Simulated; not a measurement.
All-electron atom: Ac IV in [Rn]. Calculated with a radial shooting solver on a logarithmic mesh with Libxc functionals: Dirac Kohn-Sham, PBE, spin-unpolarised, spherical densities, finite nucleus; Fermi nuclear charge, rms radius 5.6697 fm.

Unscreened Slater integrals over Kohn-Sham orbitals (hartree). Large and small components are both included.

| integral | value |
|---|---|
| F0(6p3/2,6p3/2) | 0.45338 |
| F2(6p3/2,6p3/2) | 0.24952 |
| F0(6p3/2,6p1/2) | 0.47666 |
| G2(6p3/2,6p1/2) | 0.25042 |
| F0(6p3/2,6s1/2) | 0.49695 |
| G1(6p3/2,6s1/2) | 0.29987 |
| F0(6p3/2,5d5/2) | 0.55210 |
| F2(6p3/2,5d5/2) | 0.18311 |
| G1(6p3/2,5d5/2) | 0.055277 |
| G3(6p3/2,5d5/2) | 0.052617 |
| F0(6p1/2,6p1/2) | 0.50592 |
| F0(6p1/2,6s1/2) | 0.53211 |
| G1(6p1/2,6s1/2) | 0.36502 |
| F0(6p1/2,5d5/2) | 0.60618 |
| G3(6p1/2,5d5/2) | 0.079126 |
| F0(6s1/2,6s1/2) | 0.56438 |
| F0(6s1/2,5d5/2) | 0.66169 |
| G2(6s1/2,5d5/2) | 0.12462 |
| F0(5d5/2,5d5/2) | 0.92365 |
| F2(5d5/2,5d5/2) | 0.48955 |
| F4(5d5/2,5d5/2) | 0.33237 |

Run time: the run behind this took 0.22 s on one thread (processor not recorded).
